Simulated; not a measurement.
Reactions of ClFGaH₃OSi, SMILES `[F][Ga]([Cl])[O][SiH3]`.

Computed with an electronic-structure code on PBE0-D4/def2-TZVP structures; ΔE is electronic, products minus reactants. CCSD(T)/CBS adds triple-zeta CCSD(T) − MP2 to the extrapolated MP2 energy (def2 sets, frozen cores). This one scheme is used for every species, atoms too. DFT in def2-TZVPP. Open shells (•) are unrestricted, without spin–orbit coupling. Spin–orbit coupling would lower the free atoms: a little for Cl. Bonds to Br, Ga, Ge are less sure, by a few kJ/mol each and by 10 to 20 or more in all where they break to atoms, as the def2 sets lack core-valence functions. Scalar relativity is left out up to krypton. Each species was taken in one conformer, which may not be the lowest. Close contacts that the SMILES don't draw, and that count in the energies: H···Al 2.01 Å in `[AlH2][S][AlH][SiH3]`.

```csv
reaction,CCSD(T)/CBS(def2) (kJ/mol)
`[F][Ga]([Cl])[O][SiH3]` + NH₃ → `[NH2][Ga]([F])[O][SiH3]` + HCl,63
`[F][Ga]([Cl])[O][SiH3]` + GeH₄ → `[F][Ga]([Cl])[GeH3]` + `O[SiH3]`,11
`[F][Ga]([Cl])[O][SiH3]` + HCl → `[SiH3][O][Ga]([Cl])[Cl]` + H–F,-39
`[F][Ga]([Cl])[O][SiH3]` → Cl• + `[F][Ga][O][SiH3]`•,435
`[F][Ga]([Cl])[O][SiH3]` + H–F → `[F][Ga]([F])[Cl]` + `O[SiH3]`,?
`[F][Ga]([Cl])[O][SiH3]` + `[AlH2][S][AlH2]` → `[AlH2][S][AlH][SiH3]` + `[OH][Ga]([F])[Cl]`,?
`[F][Ga]([Cl])[O][SiH3]` → `[O][Ga]([F])[Cl]`• + `[SiH3]`•,562
`[F][Ga]([Cl])[O][SiH3]` + HBr → `[F][Ga]([Cl])[Br]` + `O[SiH3]`,-52
`[F][Ga]([Cl])[O][SiH3]` + `[GeH3][SiH2][GeH2][GeH3]` → `[SiH3][GeH2][GeH2][SiH2][GeH3]` + `[OH][Ga]([F])[Cl]`,?
`[F][Ga]([Cl])[O][SiH3]` + H–F → `[F][Ga]([F])[O][SiH3]` + HCl,41
```

(1) Fill in the missing values. (An estimate is asked.)

Largest T1 diagnostic: 0.016, for `[F][Ga][O][SiH3]`•.

## Answers

(1) The calculation gave: `[F][Ga]([Cl])[O][SiH3]` + H–F → `[F][Ga]([F])[Cl]` + `O[SiH3]`: +1.7 kJ/mol; `[F][Ga]([Cl])[O][SiH3]` + `[AlH2][S][AlH2]` → `[AlH2][S][AlH][SiH3]` + `[OH][Ga]([F])[Cl]`: +83.2 kJ/mol; `[F][Ga]([Cl])[O][SiH3]` + `[GeH3][SiH2][GeH2][GeH3]` → `[SiH3][GeH2][GeH2][SiH2][GeH3]` + `[OH][Ga]([F])[Cl]`: +70.9 kJ/mol.

Wall-clock times of runs on species here (2 to 17 atoms): PBE0-D4/def2-TZVPP single point (21 runs), 0.15 to 13 s each on 2 to 4 threads, plus one NVIDIA H100 GPU for 2 of the runs; PBE0-D4/def2-TZVP vibrational analysis (20 runs), 1.2 s to 5.2 min each on 2 to 4 threads, plus one NVIDIA H100 GPU for one of the runs. They ran on various AMD EPYC, Arm Neoverse and Intel Xeon processors (where recorded). Some hosts and some GPUs were shared, so the times are rough. The program was a development build.
